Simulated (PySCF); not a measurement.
Ligand exchange on a metal centre used in film growth or etching (Y CH3-Br). Isolated molecules, 0 K electronic values unless said otherwise. One relaxed conformer stands for each flexible species; it need not be the lowest.

The HOMO from two functionals at the same geometries (PBE-D3(BJ)/def2-SVP), both in PySCF: PBE-D3(BJ)/def2-TZVP and B3LYP-D3(BJ)/def2-TZVP. B3LYP has the VWN-RPA correlation part, as in Gaussian. 

| species | B3LYP-D3(BJ)/def2-TZVP (eV) |
|---|---|
| 0 of 3 CH3 replaced by Br | -6.13 |
| 1 of 3 CH3 replaced by Br ([Y(CH3)2(Br)]) | -6.62 |
| 2 of 3 CH3 replaced by Br ([Y(CH3)(Br)2]) | -7.18 |
| 3 of 3 CH3 replaced by Br ([Y(Br)3]) | -8.23 |

Problem. What does PBE-D3(BJ)/def2-TZVP give for each?

Solution. 
- 0 of 3 CH3 replaced by Br: -5.14
- 1 of 3 CH3 replaced by Br ([Y(CH3)2(Br)]): -5.60
- 2 of 3 CH3 replaced by Br ([Y(CH3)(Br)2]): -6.16
- 3 of 3 CH3 replaced by Br ([Y(Br)3]): -7.26
Over these rows, drawn at random from the members with no instability flagged (it was tested for open shells, ions and some series alone), PBE minus B3LYP-D3(BJ): mean +1.00 eV, from +0.97 eV to +1.02 eV.
